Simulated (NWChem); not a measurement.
System: C2H4BNO2; SMILES NB1OC=CO1

```xyz
10

N      0.0000     0.0000    -2.0807
B      0.0000     0.0000    -0.6817
O      0.0000    -1.1396     0.1148
C      0.0000    -0.6699     1.4011
C      0.0000     0.6699     1.4011
O      0.0000     1.1396     0.1148
H      0.0000     0.8523    -2.6201
H      0.0000    -0.8523    -2.6201
H      0.0000    -1.3903     2.2159
H      0.0000     1.3903     2.2159
```
Atoms are numbered in this order, from 1.

All runs use the structure optimised with PBE0/def2-SVP.

Question: Give the principal values of the shielding tensors (ppm) of N1, B2, O3, C4 from BHandHLYP/pcSseg-1, GIAO (NWChem), with their diamagnetic and paramagnetic parts as GIAO splits them.

Answer: 
| atom | σ11 | σ22 | σ33 | isotropic | diamagnetic | paramagnetic |
|---|---|---|---|---|---|---|
| N1 | 191.4 | 222.3 | 265.2 | 226.3 | 318.2 | -91.9 |
| B2 | 54.3 | 85.8 | 94.4 | 78.2 | 196.6 | -118.4 |
| O3 | 66.0 | 167.1 | 296.7 | 176.6 | 391.8 | -215.3 |
| C4 | -49.7 | 73.8 | 107.8 | 44.0 | 250.9 | -206.9 |
